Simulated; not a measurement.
Program: an electronic-structure code. Geometries: PBE0-D4/def2-TZVP. ΔE: electronic, gas phase. CCSD(T)/CBS adds triple-zeta CCSD(T) − MP2 to the extrapolated MP2 energy (def2 sets, frozen cores). This one scheme is used for every species. Functionals use def2-TZVPP. B3LYP here is the variant with VWN-RPA as its local correlation; programs differ in this. def2 core potentials past Kr. For I outer-core shells are correlated without core-valence functions, which leaves a few kJ/mol of doubt a bond. Each species was taken in one conformer, which may not be the lowest.

`C#C[SiH2]CC` + HI → `CC[SiH2]I` + acetylene  (ligand exchange at the Si–C bond)

Task: Is it downhill or uphill in electronic energy at CCSD(T)/CBS, and by how much? (Best estimate.)

Result: The calculation gave: Downhill: ΔE = -0.56 eV.

Task: What do these levels give: PBE-D4, r2SCAN-D4, PBE0-D4, B2PLYP, r2SCAN, PBE0, B3LYP, HF/def2-TZVPP, CCSD/def2-TZVPP, CCSD(T)/def2-TZVPP, MP2/def2-QZVPP, CCSD/CBS(def2)? (Best estimate.)

Result: Computed: PBE-D4 -0.51, r2SCAN-D4 -0.50, PBE0-D4 -0.54, B2PLYP -0.49, r2SCAN -0.51, PBE0 -0.54, B3LYP -0.48, HF/def2-TZVPP -0.54, CCSD/def2-TZVPP -0.47, CCSD(T)/def2-TZVPP -0.47, MP2/def2-QZVPP -0.59, CCSD/CBS(def2) -0.56 eV.

Largest T1 diagnostic among the species: 0.013.

From PBE to PBE0 (25 % exact exchange), in def2-TZVPP and without D4, ΔE moves by −0.03 eV.

Wall times of runs on species here (2 to 13 atoms): PBE-D4/def2-TZVPP single point (4 runs), 0.4 to 3 s each; r2SCAN-D4/def2-TZVPP single point (4 runs), 0.65 to 6.5 s each; PBE0-D4/def2-TZVP relaxation (4 runs), 2 to 30 s each; CCSD(T)/def2-TZVPP single point (4 runs), 0.8 s to 4.4 min each. They ran on 2 to 4 threads of Arm Neoverse V1 or Arm Neoverse V2 (where recorded). Some hosts were shared, and the program was a development build.
